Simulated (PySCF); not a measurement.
Job file and geometry (Å, from GFN2-xTB) of an NMR shielding run on SMILES CC(C)[Si@@H](C)[GeH2][NH2], C4H15GeNSi, GIAO PBE0/pcSseg-1 NMR shielding, non-relativistic, gas phase in PySCF; density fitting, a coarse starting grid and PySCF grid level 2 are the driver's defaults:

```
$ OMP_NUM_THREADS=1 python probes_run.py task.json out

{"job": {"kind": "nmr", "xc": "PBE0", "basis": "pcSseg-1"}, "charge": 0, "multiplicity": 1}
C     -1.532564    -0.278538    -1.618595
C     -1.606092    -0.206527    -0.096997
C     -2.150223     1.148891     0.337622
Si     0.103617    -0.518817     0.703370
C      0.809147    -2.193826     0.132184
Ge     1.589410     1.250370     0.163646
N      3.354815     1.024266     0.577500
H     -2.509107    -0.086055    -2.062520
H     -0.836607     0.468888    -2.000157
H     -1.200009    -1.260773    -1.947232
H     -2.301404    -0.978506     0.248537
H     -1.487985     1.946782    -0.000452
H     -3.138334     1.326863    -0.085480
H     -2.227298     1.206078     1.421296
H     -0.086346    -0.586130     2.168164
H      1.698685    -2.448469     0.700973
H      0.093708    -2.999215     0.265272
H      1.088863    -2.168465    -0.917640
H      1.279747     2.559223     0.857135
H      1.668966     1.624637    -1.302693
H      3.823044     0.271656     0.091243
H      3.555559     0.917051     1.562408
```

Problem. What does the program print?

Solution. 
```
coarse grid: 76752 points
cycle   1  E = -2581.6982228078  dE = -3.448e-01  |g| = 1.015e+00  |ddm| = 4.086e+00
cycle   2  E = -2581.6172426105  dE =  8.098e-02  |g| = 1.142e+00  |ddm| = 1.319e+00
cycle   3  E = -2581.8149900560  dE = -1.977e-01  |g| = 1.502e-01  |ddm| = 8.972e-01
cycle   4  E = -2581.8193962549  dE = -4.406e-03  |g| = 5.865e-02  |ddm| = 1.645e-01
cycle   5  E = -2581.8200590133  dE = -6.628e-04  |g| = 9.081e-03  |ddm| = 5.850e-02
cycle   6  E = -2581.8200795426  dE = -2.053e-05  |g| = 2.677e-03  |ddm| = 1.341e-02
cycle   7  E = -2581.8200811894  dE = -1.647e-06  |g| = 6.625e-04  |ddm| = 2.799e-03
final grid: 161368 points
cycle   8  E = -2581.8200456037  dE = -8.489e-08  |g| = 7.982e-04  |ddm| = 3.064e-03
cycle   9  E = -2581.8200455068  dE =  9.691e-08  |g| = 1.045e-03  |ddm| = 1.610e-03
cycle  10  E = -2581.8200457570  dE = -2.501e-07  |g| = 7.717e-05  |ddm| = 8.934e-04
cycle  11  E = -2581.8200457583  dE = -1.379e-09  |g| = 2.257e-05  |ddm| = 1.009e-04
cycle  12  E = -2581.8200457584  dE = -1.046e-10  |g| = 3.750e-06  |ddm| = 2.087e-05
converged SCF energy = -2581.8200457584

GIAO shielding tensors (ppm)
atom      isotropic    diamagn.    paramagn.     s11        s22        s33       span
  0 C      166.113     249.294     -83.181    155.304    158.057    184.979     29.674
  1 C      168.562     252.550     -83.988    163.174    168.692    173.818     10.644
  2 C      164.027     249.029     -85.002    151.592    155.273    185.217     33.624
  3 Si     379.676     882.510    -502.835    339.801    376.939    422.286     82.485
  4 C      194.075     254.519     -60.445    189.630    195.215    197.379      7.749
  5 Ge    1479.473    2759.371   -1279.898   1302.444   1456.948   1679.027    376.582
  6 N      284.746     319.080     -34.334    242.433    262.593    349.213    106.781
  7 H       30.572      30.410       0.163     26.066     27.641     38.011     11.945
  8 H       30.912      32.508      -1.596     26.093     31.263     35.381      9.288
  9 H       30.469      32.000      -1.531     25.152     29.797     36.459     11.307
 10 H       30.687      33.005      -2.317     27.039     28.028     36.995      9.956
 11 H       31.141      31.971      -0.831     26.046     31.986     35.390      9.344
 12 H       30.523      29.966       0.556     25.883     27.595     38.090     12.207
 13 H       30.424      30.877      -0.453     25.885     28.350     37.036     11.152
 14 H       27.471      31.508      -4.037     24.573     25.460     32.380      7.806
 15 H       31.523      31.170       0.352     26.249     29.127     39.192     12.943
 16 H       31.444      31.138       0.306     26.360     28.678     39.294     12.935
 17 H       31.462      32.989      -1.527     27.410     29.677     37.298      9.887
 18 H       26.962      30.578      -3.616     19.215     23.971     37.699     18.484
 19 H       26.945      30.909      -3.963     19.448     24.254     37.134     17.687
 20 H       32.708      32.293       0.415     23.902     29.045     45.179     21.277
 21 H       32.804      31.528       1.276     23.972     28.586     45.853     21.881
```

Relativistic effects, spin–orbit coupling among them, are left out; they matter for Ge and for the light atoms bonded to it.

Size and cost of the density-fitted run: 225 basis functions, 96 s wall time on 1 thread of an Arm Neoverse N1, shared host; peak memory 0.96 GiB.
